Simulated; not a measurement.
Md L, configuration [Kr] 4d10 4f6.

All-electron calculation, scalar-relativistic Kohn-Sham, r2SCAN, spin-polarised, spherical densities, finite nucleus; open shells are filled with parallel spins first (spin-orbit coupling, left out, can overturn this in heavy ions); meta-GGA in the generalised Kohn-Sham scheme; Fermi nuclear charge, rms radius 5.89 fm (estimated from 0.836 A^(1/3) + 0.57 fm). Program: a radial shooting solver on a logarithmic mesh with Libxc functionals.

Energy parts (eV):
part                       energy
total                  -926603.67
kinetic                1147565.68
electron-nucleus      -2273581.85
Hartree                 212166.63
exchange-correlation    -12754.12

Orbitals (lengths in bohr, moments of r in powers of bohr; <r^-3> diverges for s and p1/2):
orbital  occ.  eigenvalue (eV)  <r^-3>      <r>
1s up       1        -148605.0       -  0.01181
1s down     1        -148605.0       -  0.01181
2s up       1        -30669.03       -  0.04948
2s down     1        -30668.80       -  0.04948
2p up       3        -24977.55   71540  0.04749
2p down     3        -24977.20   71540  0.04749
3s up       1        -9601.634       -   0.1275
3s down     1        -9586.885       -   0.1274
3p up       3        -8044.560   18250   0.1338
3p down     3        -8028.266   18310   0.1336
3d up       5        -6892.711    1838   0.1223
3d down     5        -6880.085    1845   0.1221
4s up       1        -4024.633       -   0.2648
4s down     1        -4004.579       -   0.2654
4p up       3        -3486.565    5659   0.2846
4p down     3        -3468.752    5610   0.2853
4d up       5        -3033.473   553.3   0.2873
4d down     5        -3015.172   547.8   0.2881
4f up       6        -2617.290   135.5   0.2668
4f down     0        -2594.367   134.9   0.2677

The highest occupied level is 4f up at -2617.3 eV. For comparison, the ionisation energy in NIST's Atomic Spectra Database is 2580 eV (theoretical). In exact Kohn-Sham theory the highest level is minus the ionisation energy, but local and semilocal functionals leave it too shallow, through self-interaction and a potential that decays too fast; potentials with the right tail come closer.

The run behind this took 0.24 s (wall time) on one thread (processor not recorded).
